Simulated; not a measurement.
Exchange energies: the exact (Fock) value of the Kohn-Sham orbitals and density-functional approximations, as 100 (|E| - |E exact|)/|E exact|, negative where the magnitude is too small. Species: Rb30+ [He] 2s2 2p3; B+ [He] 2s2; Mc [Rn] 5f14 6d10 7s2 7p3. Method: non-relativistic Kohn-Sham, exchange-only B88, spin-polarised, spherical densities, point nucleus; computed with a radial shooting solver on a logarithmic mesh with Libxc functionals. Every spin shell is full or empty, so the densities are truly spherical. Functionals are evaluated on that one density, not self-consistently.

functional          Rb30+        B+        Mc
exact (hartree)  -45.1846  -3.48215  -620.405
LDA                 -9.55    -12.96     -3.26
PW91                -0.62     -0.62     0.00
OPTX                -0.01     +0.01     +2.27
WC                  -2.28     -3.04     -0.57
G96                 -0.10     -0.16     +0.44
APBE                +0.20     +0.63     +0.14
TPSS                +0.04     +0.50     -0.54
r2SCAN              -0.22     -0.32     -0.29
TASK                -2.53     -2.47     -1.61

Time and hardware: 3 timed runs behind this took 0.12 to 0.54 s of wall time each, on one thread (processor not recorded).
